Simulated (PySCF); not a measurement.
# Magnetic susceptibility: SMILES C(N(C)C)C1(C)CC1, C$_{7}$H$_{15}$N

Geometry:
```
atom   x (Å)   y (Å)   z (Å)
  C1   2.361  -1.242  -0.397
  N2   1.298  -0.424   0.147
  C3   1.723   0.952   0.289
  C4   0.082  -0.543  -0.642
  C5  -1.129   0.023   0.076
  C6  -1.306  -0.526   1.474
  C7  -1.558   1.433  -0.211
  C8  -2.361   0.282  -0.743
  H9   2.039  -2.282  -0.421
 H10   3.233  -1.164   0.251
 H11   2.655  -0.942  -1.416
 H12   1.976   1.419  -0.677
 H13   2.603   0.987   0.930
 H14   0.929   1.528   0.758
 H15   0.190  -0.055  -1.629
 H16  -0.090  -1.611  -0.816
 H17  -0.403  -0.361   2.055
 H18  -1.491  -1.599   1.433
 H19  -2.145  -0.049   1.973
 H20  -1.978   2.019   0.593
 H21  -0.985   2.016  -0.915
 H22  -3.323   0.080  -0.297
 H23  -2.326   0.084  -1.805
```

Theory: GIAO KT3/pcSseg-1 magnetisability, rotational g tensor and spin-rotation constants, non-relativistic, gas phase (PySCF). Geometry: GFN2-xTB.

(1) What are the magnetisability and the molar susceptibility?

(2) Split it along the inertial axes a, b, c into diamagnetic and paramagnetic parts about the centre of mass, with the quadrupole moment.

(3) And the rotational g tensor?

Answers

(1) Isotropic -1560 × 10⁻³⁰ J/T², or -94.0 × 10⁻⁶ cm³/mol; principal values -1636, -1539, -1507 × 10⁻³⁰ J/T², anisotropy 116 × 10⁻³⁰ J/T² (root of half the summed squared differences of the principal values). The susceptibility is in cgs units.

(2) 
| axis | χ (10⁻⁶ cm³/mol) | diamagnetic (10⁻⁶ cm³/mol) | paramagnetic (10⁻⁶ cm³/mol) | summed x² of all electrons (Å²) | quadrupole Θ (D Å) |
| --- | --- | --- | --- | --- | --- |
| a | -93.9 | -488.6 | 394.8 | 209.1 | +1.30 |
| b | -93.0 | -1112.4 | 1019.3 | 62.1 | -0.61 |
| c | -95.0 | -1150.3 | 1055.3 | 53.1 | -0.69 |

Anisotropies 2χaa − χbb − χcc = +0.3 and 2χbb − χaa − χcc = +2.8 × 10⁻⁶ cm³/mol. Θ is traceless in Buckingham's convention.

(3) 
```tsv
axis	rotational constant (GHz)	g	nuclear part	electronic part
a	3.6023	+0.0016	0.6696	-0.6681
b	1.2751	+0.0007	0.6113	-0.6106
c	1.2282	+0.0019	0.6107	-0.6089
```
Asymmetric top; isotopes 12C, 1H, 14N; no vibrational averaging.

Timing: the PySCF run behind this (23 atoms in its input) took 45 s of wall time on one thread of Intel Xeon 6975P-C, with a peak memory of 0.78 GiB. The host was shared with other jobs, which can slow a run.
